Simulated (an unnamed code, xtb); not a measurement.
Two structures of C2HAlLi

Structure a: a doublet given by its coordinates. Structure b: a doublet given by its coordinates. Both are isolated molecules in the gas phase, relaxed with B3LYP-D3(BJ)/6-311G**.

a (Å):

```yaml
atoms:
  - { symbol: C, position_ang: [-0.2844, -0.3856, 1.6482] }
  - { symbol: C, position_ang: [0.4465, -1.3332, 1.2822] }
  - { symbol: Al, position_ang: [-1.8228, 0.8434, 2.0384] }
  - { symbol: Li, position_ang: [-1.5698, -1.7376, 0.7941] }
  - { symbol: H, position_ang: [1.3915, -1.8299, 1.1706] }
```

Close contacts (Å): C1–C2 1.25, C1–Al3 2.01, C1–Li4 2.05, C2–Li4 2.11, Al3–Li4 2.88, C2–H5 1.07.

b (Å):

```xyz
5

C    -0.5984   -1.4890    1.2502
C     0.4331   -0.8659    1.6347
Al   -0.8671    0.6943    0.9282
Li   -2.3675   -1.6232    0.5026
H     1.4219   -0.8333    2.0565
```

Close contacts (Å): C1–C2 1.26, C1–Al3 2.22, C1–Li4 1.93, C2–Al3 2.15, Al3–Li4 2.79, C2–H5 1.08.

**Question.** Estimate which is lower in electronic energy at CCSD(T)/def2-TZVP, and by roughly how much.

**Answer.** Too close to call at this level: CCSD(T)/def2-TZVP gives E(b) − E(a) = +1.64 kJ/mol.

The same difference at several levels:

```json
{"level": "B3LYP-D3(BJ)/6-311G**", "geometry": "B3LYP-D3(BJ)/6-311G**", "E(b) − E(a) (kJ/mol)": "+9.94", "departure from the last row (kJ/mol)": "+8.30", "job, with rough time for the two": "optimisation, 62 s"}
{"level": "HF/def2-TZVP", "geometry": "B3LYP-D3(BJ)/6-311G**", "E(b) − E(a) (kJ/mol)": "+13.14", "departure from the last row (kJ/mol)": "+11.50", "job, with rough time for the two": "part of the CCSD(T) run"}
{"level": "MP2/def2-TZVP", "geometry": "B3LYP-D3(BJ)/6-311G**", "E(b) − E(a) (kJ/mol)": "−9.48", "departure from the last row (kJ/mol)": "−11.12", "job, with rough time for the two": "part of the CCSD(T) run"}
{"level": "CCSD(T)/def2-TZVP", "geometry": "B3LYP-D3(BJ)/6-311G**", "E(b) − E(a) (kJ/mol)": "+1.64", "departure from the last row (kJ/mol)": "", "job, with rough time for the two": "single point, 38 s"}
```

The largest departure from CCSD(T)/def2-TZVP is that of HF/def2-TZVP, 11.50 kJ/mol. Levels run at GFN2-xTB geometries aren't shown.

With harmonic frequencies from B3LYP-D3(BJ)/6-311G** (ideal gas, rigid rotor, one conformer each, 298.15 K, 1 atm): the zero-point term adds +0.86 kJ/mol; ΔH is +1.92 and ΔG +3.52 kJ/mol.

Open shells are spin-unrestricted, with notable spin contamination under HF/def2-TZVP, MP2/def2-TZVP, CCSD(T)/def2-TZVP. The correlated steps freeze 7 core orbitals; the last core shell of Li is correlated, in a basis made for valence electrons. Run with the unnamed code; the last row on 2 threads of Arm Neoverse V1 on a shared host.
